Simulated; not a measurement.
```yaml
crystal:
  periodic: [false, false, false]
  atoms:
    - {symbol: W, position_ang: [0.010555, 0.002787, 0.588008]}
    - {symbol: S, position_ang: [0.044921, 0.007040, 2.781374]}
    - {symbol: O, position_ang: [1.729252, -0.727922, -0.079644]}
    - {symbol: C, position_ang: [2.945073, -0.060378, -0.241790]}
    - {symbol: H, position_ang: [3.530971, -0.513013, -1.081520]}
    - {symbol: H, position_ang: [3.576753, -0.138652, 0.679990]}
    - {symbol: H, position_ang: [2.799471, 1.024383, -0.455417]}
    - {symbol: O, position_ang: [0.729226, 1.734752, -0.060729]}
    - {symbol: C, position_ang: [0.057557, 2.954421, -0.169315]}
    - {symbol: H, position_ang: [-1.028641, 2.814363, -0.379650]}
    - {symbol: H, position_ang: [0.501896, 3.574177, -0.988854]}
    - {symbol: H, position_ang: [0.141073, 3.549335, 0.776175]}
    - {symbol: O, position_ang: [-1.730484, 0.727194, -0.026343]}
    - {symbol: C, position_ang: [-2.951816, 0.057525, -0.132599]}
    - {symbol: H, position_ang: [-3.579808, 0.515687, -0.939064]}
    - {symbol: H, position_ang: [-3.537232, 0.126565, 0.820796]}
    - {symbol: H, position_ang: [-2.813287, -1.025482, -0.361065]}
    - {symbol: O, position_ang: [-0.729942, -1.733385, -0.024759]}
    - {symbol: C, position_ang: [-0.062698, -2.953480, -0.151581]}
    - {symbol: H, position_ang: [1.015377, -2.814685, -0.401344]}
    - {symbol: H, position_ang: [-0.536101, -3.577123, -0.951720]}
    - {symbol: H, position_ang: [-0.112105, -3.544099, 0.799042]}
basis:
  gaussian: {orbitals: def2-TZVPD, final_grid: {core_spheres: 1, valence_spheres: 1, degree: 1}}
total_charge: -1
magnetization: {spin_polarized: true, initial_magnetization: 3}
hamiltonian: {xc: {name: wB97M-V}}
scf: {omitted_lower_state_checks: [starts]}
```

```sh
$ dft run in.yaml --threads 4 --pin off --events-out ev --progress --plain --max-ram 6963MiB
```

**Question.** Does this run fit into the memory that it is given?

**Answer.** No. It has 505 basis functions, and the program plans for 9 GiB where 7 GiB are given.

The run behind this (22 atoms in its input) lasted 23 s of wall time on 4 threads of Arm Neoverse V1. The host was shared, so the time is rough. The program was a development build.
